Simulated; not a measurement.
Frontier orbitals of CH6AlAsCl2 (`[CH3][Al-]([Cl])([Cl])[AsH3+]`).

The species carries charge 0 and has multiplicity 1. Correlated methods include outer-core shells of As, which these sets cover unevenly. Scalar relativity is left out up to krypton. The structure was optimised at the PBE0-D4/def2-TZVP level. Basis def2-TZVPP.

```tsv
functional	HOMO (eV)	LUMO (eV)
BHLYP	-9.20	0.29
```

Q: Give HOMO and LUMO (eV) with LDA (SPW92), PBE, revPBE, BLYP, r2SCAN, B97M-V, PBE0, B3LYP, r2SCANh, r2SCAN0, HSE06 (plane-wave form), CAM-B3LYP, LC-ωPBE, ωB97X-V, ωB97M-V, HF. (An estimate is asked.)

A: Computed: 
| functional | HOMO | LUMO |
| --- | --- | --- |
| LDA (SPW92) | -6.90 | -1.58 |
| PBE | -6.77 | -1.42 |
| revPBE | -6.71 | -1.35 |
| BLYP | -6.64 | -1.31 |
| r2SCAN | -7.05 | -1.22 |
| B97M-V | -7.14 | -1.31 |
| PBE0 | -8.03 | -0.60 |
| B3LYP | -7.82 | -0.81 |
| r2SCANh | -7.52 | -0.92 |
| r2SCAN0 | -8.23 | -0.48 |
| HSE06 (plane-wave form) | -7.63 | -0.98 |
| CAM-B3LYP | -9.37 | 0.46 |
| LC-ωPBE | -10.71 | 1.59 |
| ωB97X-V | -10.36 | 1.45 |
| ωB97M-V | -10.22 | 1.25 |
| HF | -10.99 | 2.54 |

B3LYP here is the variant with VWN-RPA as its local correlation; programs differ in this. LC-ωPBE has ω = 0.4 bohr⁻¹. Positive LUMOs are unbound and depend on the basis.

Wall-clock times of runs on this molecule (11 atoms): LC-wPBE/def2-TZVPP single point, 4.1 s; PBE0-D4/def2-TZVPP single point, 6 s; wB97X-V/def2-TZVPP single point, 13 s; wB97M-V/def2-TZVPP single point, 20 s; PBE0-D4/def2-TZVP relaxation, 35 s; PBE0-D4/def2-TZVP vibrational analysis, 4.9 min. They ran on 4 threads of Arm Neoverse V2. The hosts were shared, and the program was a development build.
